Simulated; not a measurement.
Two structures of C2H6BCl, singlet, reached by relaxing down either side of one saddle point (PBE0-D4/def2-TZVP). Energies are electronic, without zero-point energy. Computed with an electronic-structure code (basis: def2-TZVPP and def2-QZVPP); correlated methods freeze the cores. Extrapolation: Hartree–Fock as exp(−7.88 √X), correlation as X^−2.97. First:

B1  (-0.066, -0.334, -0.400)
Cl2  (-0.286, -1.460, -1.749)
C3  (-0.287, 1.184, -0.669)
H4  (0.687, 1.604, -0.959)
C5  (0.339, -0.920, 0.985)
H6  (-0.976, 1.394, -1.488)
H7  (-0.598, 1.727, 0.227)
H8  (-0.593, -1.128, 1.530)
H9  (0.884, -1.863, 0.926)
H10  (0.896, -0.206, 1.596)
(Å)

Second:

B1  (-0.123, 0.324, 0.472)
Cl2  (0.531, -0.831, -2.799)
C3  (-0.448, 1.345, -0.406)
H4  (0.156, -0.024, -1.821)
C5  (0.225, -0.862, 1.351)
H6  (-1.456, 1.488, -0.783)
H7  (0.260, 2.122, -0.682)
H8  (-0.630, -1.549, 1.319)
H9  (1.082, -1.414, 0.955)
H10  (0.403, -0.599, 2.395)
(Å)

**Question.** Which bonds change from the first to the second?

**Answer.** C₂H₆BCl ([CH3][B]([CH3])[Cl]) → C₂H₅B ([CH2][B][CH3]) + HCl; bonds formed: Cl2–H4; bonds broken: B1–Cl2, C3–H4.

**Question.** Give the saddle point's structure and its height above each. (An estimate is asked for; the value comes from the calculation.)

**Answer.** By the calculation: 311.2 kJ/mol above the first and 41.1 kJ/mol above the second (CCSD(T) at an estimated basis limit (MP2 extrapolated from triple and quadruple zeta, plus CCSD(T) − MP2 in triple zeta)).
```tsv
atom	x (Å)	y (Å)	z (Å)
B1	-0.1890	0.0993	0.0722
Cl2	-0.0307	-1.0960	-2.0220
C3	-0.4203	1.3678	-0.5049
H4	0.3327	0.2045	-1.5183
C5	0.2725	-0.9147	1.1198
H6	-0.9779	1.5837	-1.4068
H7	-0.1177	2.2438	0.0669
H8	-0.4828	-1.6909	1.2677
H9	1.2109	-1.4016	0.8497
H10	0.4023	-0.3958	2.0755
```

T1 diagnostic: at most 0.012.

Labels in which every atom is bracketed show which atoms are joined, not bond orders.

For scale, one of the runs: CCSD(T)/def2-TZVPP, 219 basis functions, launched by `dft run in.yaml --threads 4 --pin off --events-out ev --progress --plain --max-ram 9574MiB`. The run took 57 s on 4 CPU threads of an Arm Neoverse V1 (shared host), with 3.4 GiB of host memory at its peak.
